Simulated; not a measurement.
Results of a calculation; reference values are marked as such.
Correlation energies from several functionals, in hartree. Species: Pd16+ [Ar] 3d10 4s2; Eu+ [Xe] 4f7 6s1; Al3+ [Ne]; Se11+ [Ar] 3d5; Sr5+ [Ar] 3d10 4s2 4p3. Code: a radial shooting solver on a logarithmic mesh with Libxc functionals. Model: non-relativistic Kohn-Sham, exchange-only LDA, spin-polarised, spherical densities, point nucleus. Every spin shell is full or empty, so the densities are truly spherical. Functionals are evaluated on that one density, not self-consistently.

functional    Pd16+      Eu+      Al3+    Se11+     Sr5+
PW92        -3.2572  -6.1328  -0.84792  -2.2873  -3.1717
Chachiyo    -3.2236  -6.0502  -0.83283  -2.2479  -3.1265
PBE         -1.6181  -3.4965  -0.38185  -1.1142  -1.6607
P86         -1.9023  -3.9506  -0.43048  -1.3006  -1.8966
PW91        -1.7935  -3.7690  -0.42274  -1.2355  -1.8141
OP (B88)    -1.5756  -3.1334  -0.42381  -1.1135  -1.5926
TPSS        -1.6223  -3.4961  -0.38522  -1.1192  -1.6639
r2SCAN      -1.6407  -3.5553  -0.37529  -1.1114  -1.6805

Cost: 5 timed runs behind this needed 0.14 to 0.37 s of wall time each (median 0.21 s), on one thread (processor not recorded).
